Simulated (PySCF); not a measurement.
The vertical singlet excitations below were computed for one of the candidates. Computed with TDDFT CAM-B3LYP/def2-SVPD, vertical, gas phase, core orbitals frozen in the response (PySCF). Geometries: GFN2-xTB, one conformer each.

| state | E (eV) | f |
| --- | --- | --- |
| S1 | 7.17 | 0.0045 |
| S2 | 7.71 | 0.024 |
| S3 | 8.06 | 0.015 |
| S4 | 8.18 | 0.047 |
| S5 | 8.25 | 0.0035 |
| S6 | 8.30 | 0.0083 |
| S7 | 8.37 | 0.0045 |
| S8 | 8.42 | 0.078 |

Orbital energies (eV): HOMO-3 -10.73, HOMO-2 -10.16, HOMO-1 -9.78, HOMO -9.52, LUMO 0.92, LUMO+1 1.31, LUMO+2 1.46.

Question: Which structure fits? All have the formula C2H10O2Si2.
A. `[SiH2](COC)[SiH2]O`
B. `CO[SiH2][SiH2]OC`
C. `[SiH3]COCO[SiH3]`
D. `C[SiH2]OCO[SiH3]`
E. `CO[Si@H](C)O[SiH3]`

Answer: C. Its S1 lies at 7.17 eV; the nearest of the others has S1 at 7.49 eV. S1 is HOMO-1→LUMO (41%), HOMO→LUMO (40%). Löwdin shares by element: HOMO oxygen 57%, carbon 19% (atoms not listed hold the other 24%); LUMO silicon 32% or more, hydrogen 18% or more, carbon 9% or more (atoms not listed hold the other 42%). At the same level the other candidates give, for their lowest levels:
- `COC[SiH2][SiH2]O`: 6.45 eV (f 0.029); 6.95 eV (f 0.004); 7.11 eV (f 0.025); 7.19 eV (f 0.044); 7.72 eV (f 0.080); T1 5.78 eV; HOMO -9.21, LUMO 0.59 eV
- `CO[SiH2][SiH2]OC`: 5.86 eV (f 0.027); 6.54 eV (f 0.003); 6.78 eV (f 0.014); 7.08 eV (f 0.033); 7.35 eV (f 0.010); T1 5.26 eV; HOMO -8.95, LUMO 0.31 eV
- `C[SiH2]OCO[SiH3]`: 7.52 eV (f 0.011); 7.70 eV (f 0.002); 7.77 eV (f 0.006); 8.10 eV (f 0.015); 8.30 eV (f 0.054); T1 7.17 eV; HOMO -9.76, LUMO 1.04 eV
- `CO[Si@H](C)O[SiH3]`: 7.49 eV (f 0.004); 7.65 eV (f 0.003); 7.82 eV (f 0.006); 8.22 eV (f 0.050); 8.29 eV (f 0.029); T1 7.17 eV; HOMO -9.48, LUMO 0.94 eV

Shape of the structure used: `[SiH3:1][CH2:2][O:3][CH2:4][O:5][SiH3:6]`: Si1–C2–O3–C4 175°, C2–O3–C4–O5 -67°, O3–C4–O5–Si6 178°.
Triplets come from the Tamm–Dancoff approximation.

Timing: 5 timed runs behind this (TDDFT CAM-B3LYP/def2-SVPD; inputs of 16 atoms) needed 54 to 77 s of wall time each (median 58 s), on one thread of Arm Neoverse N1 or Arm Neoverse V1. The hosts were shared, so the times are rough.
